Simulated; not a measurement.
The numbers below are computed, except where a source is named.
Question: Lr VII, configuration [Rn] 5f11. Code: a radial shooting solver on a logarithmic mesh with Libxc functionals. Model: non-relativistic Kohn-Sham, LB94 model potential, spin-polarised, spherical densities, point nucleus; open shells are filled with parallel spins first (spin-orbit coupling, left out, can overturn this in heavy ions); relativity is left out, which matters for an element this heavy. Some entries of the table are withheld. Estimate them.

orbital,occ.,eigenvalue (eV),<r> (bohr)
1s down,1,-127365.4,0.01466
1s up,1,-127365.4,0.01466
2s down,1,-22694.13,0.06108
2s up,1,-22694.10,0.06108
2p down,3,-22052.95,0.05142
2p up,3,-22052.92,0.05142
3s up,1,-6009.549,0.1507
3s down,1,-6009.157,0.1507
3p up,3,-5685.300,0.1425
3p down,3,-5684.971,0.1425
3d up,5,-5076.851,0.1229
3d down,5,-5076.673,0.1229
4s up,1,-1678.706,0.3154
4s down,1,-1678.594,0.3155
4p up,3,-1522.218,0.3130
4p down,3,-1522.077,0.3130
4d up,5,-1228.309,0.3053
4d down,5,-1228.085,0.3053
4f up,7,-816.3605,0.2851
4f down,7,-815.9672,0.2852
5s up,1,-441.5653,0.6304
5s down,1,-440.5372,0.6298
5p up,3,-376.5241,0.6499
5p down,3,-375.4263,0.6492
5d up,5,-259.9503,0.6993
5d down,5,-258.7110,0.6983
6s up,1,-128.1597,1.332
6s down,1,-126.7554,1.338
5f up,7,(1),0.8541
5f down,4,(2),0.8531
6p up,3,-107.4342,1.444
6p down,3,-106.1948,1.452

Answer: 
(1) 5f up eigenvalue (eV): -117.1998
(2) 5f down eigenvalue (eV): -115.7500

Time and hardware: the run behind this took 0.28 s of wall time on one thread (processor not recorded).
